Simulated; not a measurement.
PBE against B3LYP (VWN5) for H5OSi2 (SMILES [SiH2]O[SiH3]), multiplicity 2. Each level is taken at its own relaxed geometries (where no basis is named, def2-TZVP; DFT functionals carry a dispersion term only where D3 is named).

The structure compared is the lowest at B3LYP (VWN5) among those that both levels reach and that pass the checks made (modes over 15 cm⁻¹, clear bonding, no singlet with degenerate open orbitals and, where defined, T1 under 0.022 for singlets or 0.03 for open shells and <S²> within 0.1 of the pure value). Its geometry at B3LYP (VWN5):

```xyz
8

Si     1.8398    -0.1468    -0.0300
O      0.2611     0.1281     0.3191
Si    -1.3086     0.3676    -0.0941
H      1.9714    -1.4093    -0.8140
H      2.5813    -0.2619     1.2553
H     -1.4423     1.6311    -0.8563
H     -1.7944    -0.7578    -0.9272
H     -2.1082     0.4489     1.1473
```
Charge 0, spin multiplicity 2.

```csv
quantity,PBE,B3LYP (VWN5),PBE − B3LYP (VWN5)
mean O–Si bond (Å),1.657,1.640,+0.017
mean Si–H bond (Å),1.498,1.485,+0.013
highest mode (cm⁻¹),2187,2244,-57
harmonic zero-point energy (kcal/mol),27.30,28.22,-0.93
```

The ab initio and DFT runs are unrestricted. Only some starts were tried; other isomers or loose complexes may lie lower. Modes are matched by rank, not by symmetry. 

B3LYP (VWN5) is itself an approximate functional, so these are differences between two approximations. Differences are taken before rounding.
Like structures have the same bonds, angles within 12° and torsions within 30°; open shells and d-metal species must also agree within 0.045 Å and 12 % in the top mode, and such a diatomic may not be both longer by over 0.015 Å and stiffer by over 3 % at one level, to screen out the grossest mismatches of electronic state.
Bonds are judged by distance (1.2 times the sum of covalent radii, 1.32 for bridging hydrogen, 1.5 where pieces are held stiffly; atoms across a flat four-ring of two O, N, S or halogen bridges, and doubly bridged s-block atoms, are not joined).
